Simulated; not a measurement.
All-electron atom: neutral darmstadtium in [Rn] 5f14 6d7 7s1 7d2 (a chosen configuration; the ground configuration is not known). Method: non-relativistic Kohn-Sham, PBEsol, spin-unpolarised, spherical densities, point nucleus; relativity is left out, which matters for an element this heavy; computed with a radial shooting solver on a logarithmic mesh with Libxc functionals.

Unscreened Slater integrals over Kohn-Sham orbitals (eV).

\begin{tabular}{lr}
integral & value \\ \hline
F0(7d,7d) & 3.5567 \\
F2(7d,7d) & 1.8980 \\
F4(7d,7d) & 1.2535 \\
F0(7d,7s) & 4.4379 \\
G2(7d,7s) & 0.70383 \\
F0(7d,6d) & 4.5981 \\
F2(7d,6d) & 0.67233 \\
F4(7d,6d) & 0.24165 \\
G0(7d,6d) & 0.11291 \\
G2(7d,6d) & 0.14442 \\
G4(7d,6d) & 0.11860 \\
F0(7d,6p) & 4.6451 \\
F2(7d,6p) & 0.49611 \\
G1(7d,6p) & 0.20242 \\
G3(7d,6p) & 0.14324 \\
F0(7s,7s) & 8.0761 \\
F0(7s,6d) & 9.6346 \\
G2(7s,6d) & 1.7155 \\
F0(7s,6p) & 9.9831 \\
G1(7s,6p) & 0.65099 \\
F0(6d,6d) & 14.452 \\
F2(6d,6d) & 7.7420 \\
F4(6d,6d) & 5.2082 \\
F0(6d,6p) & 16.089 \\
F2(6d,6p) & 8.3192 \\
G1(6d,6p) & 10.058 \\
G3(6d,6p) & 6.3241 \\
F0(6p,6p) & 18.598 \\
F2(6p,6p) & 10.233 \\
\end{tabular}

Derived for the open shells (J is the average intra-shell exchange parameter used in DFT+U). 6d: Racah B = F2/49 - 5 F4/441 = 0.09895 eV, C = 35 F4/441 = 0.4133 eV, C/B = 4.18, F4/F2 = 0.673, J = (F2 + F4)/14 = 0.9250 eV. 7d: Racah B = F2/49 - 5 F4/441 = 0.02452 eV, C = 35 F4/441 = 0.09948 eV, C/B = 4.06, F4/F2 = 0.660, J = (F2 + F4)/14 = 0.2251 eV.

The run behind this took 0.16 s on one thread (processor not recorded).
